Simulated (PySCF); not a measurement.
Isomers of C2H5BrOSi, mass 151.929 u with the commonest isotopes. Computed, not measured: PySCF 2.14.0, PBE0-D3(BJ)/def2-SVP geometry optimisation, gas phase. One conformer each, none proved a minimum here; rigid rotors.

**Question.** Order these by out-of-plane moment Σ m c² = (Ia + Ib − Ic)/2, smallest first.
A. `[CH2:1]=[CH:2][O:3][SiH2:4][Br:5]` with C1–C2–O3–Si4 13°, C2–O3–Si4–Br5 -71°
B. `[CH3:1][C:2](=[O:3])[SiH2:4][Br:5]` with C1–C2–Si4–Br5 -1°
C. `[SiH3:1][O:2]/[CH:3]=[CH:4]\[Br:5]` with Si1–O2–C3–C4 16°

**Answer.** C (3.46 u·Å²), B (4.60 u·Å²), A (16.65 u·Å²).

**Question.** Order these by radius of gyration √(Σ m r²/M), smallest first.
A. `[CH3:1][C:2](=[O:3])[SiH2:4][Br:5]` with C1–C2–Si4–Br5 -1°
B. `[SiH3:1][O:2]/[CH:3]=[CH:4]\[Br:5]` with Si1–O2–C3–C4 16°
C. `[CH2:1]=[CH:2][O:3][SiH2:4][Br:5]` with C1–C2–O3–Si4 13°, C2–O3–Si4–Br5 -71°

**Answer.** B (1.722 Å), C (1.745 Å), A (1.841 Å).

**Question.** Order these by rotational constant B, largest first.
A. `[CH2:1]=[CH:2][O:3][SiH2:4][Br:5]` with C1–C2–O3–Si4 13°, C2–O3–Si4–Br5 -71°
B. `[SiH3:1][O:2]/[CH:3]=[CH:4]\[Br:5]` with Si1–O2–C3–C4 16°
C. `[CH3:1][C:2](=[O:3])[SiH2:4][Br:5]` with C1–C2–Si4–Br5 -1°

**Answer.** B (1493 MHz), A (1354 MHz), C (1176 MHz).

```
        SMILES  point group  Ia (u·Å²)  Ib (u·Å²)  Ic (u·Å²)      κ  μa (D)  μb (D)  μc (D)
[SiH3]O/C=C\Br            –     115.56     338.45     447.08  -0.78    0.30    0.53    0.23
  C=CO[SiH2]Br           C1     106.11     373.34     446.15  -0.88    0.88    0.46    0.66
CC(=O)[SiH2]Br            –      90.20     429.60     510.60  -0.92    0.49    1.02    0.03
```

Run times: 3 timed runs behind this (PBE0-D3(BJ)/def2-SVP geometry optimisation; inputs of 10 atoms) needed 82 s to 2.3 min of wall time each, on one thread of Arm Neoverse N1 or Intel Xeon at 2.5 GHz (where recorded). Some hosts were shared with other jobs.
